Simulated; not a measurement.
Polarisability of neutral curium, [Rn] 5f7 6d1 7s2, at imaginary frequency. Calculated with a radial shooting solver on a logarithmic mesh with Libxc functionals: scalar-relativistic Kohn-Sham, LDA (Slater exchange, Perdew-Wang correlation), spin-polarised, spherical densities, finite nucleus; open shells are filled with parallel spins first (spin-orbit coupling, left out, can overturn this in heavy ions); Fermi nuclear charge, rms radius 5.8153 fm. Response by self-consistent Sternheimer equations with the Hartree and adiabatic LDA kernel, the relativistic mass of each level held fixed and spin-orbit coupling left out.

| w (hartree) | alpha1(iw) (bohr^3) |
|---|---|
| 0.00266 | 127.2 |
| 0.0143 | 125.2 |
| 0.0360 | 116.5 |
| 0.0697 | 99.23 |
| 0.118 | 76.07 |
| 0.186 | 52.68 |
| 0.280 | 34.21 |
| 0.413 | 21.72 |
| 0.605 | 13.83 |
| 0.892 | 8.784 |
| 1.35 | 5.389 |
| 2.12 | 3.037 |
| 3.59 | 1.473 |
| 6.94 | 0.5452 |
| 17.5 | 0.1199 |

Static values: alpha1 = 127.2 bohr^3 (18.86 angstrom^3; uncoupled 245.2). C6 = 1908, triple-dipole C9 = 165200 atomic units. One-pole (London) frequency 4 C6 / (3 alpha1^2) = 0.157 hartree, against 0.096 for minus the highest occupied eigenvalue. Recommended static value: 144 bohr^3 (Schwerdtfeger and Nagle, 2023 table).

Run time: the run behind this took 4.8 s of wall time on one thread (processor not recorded).
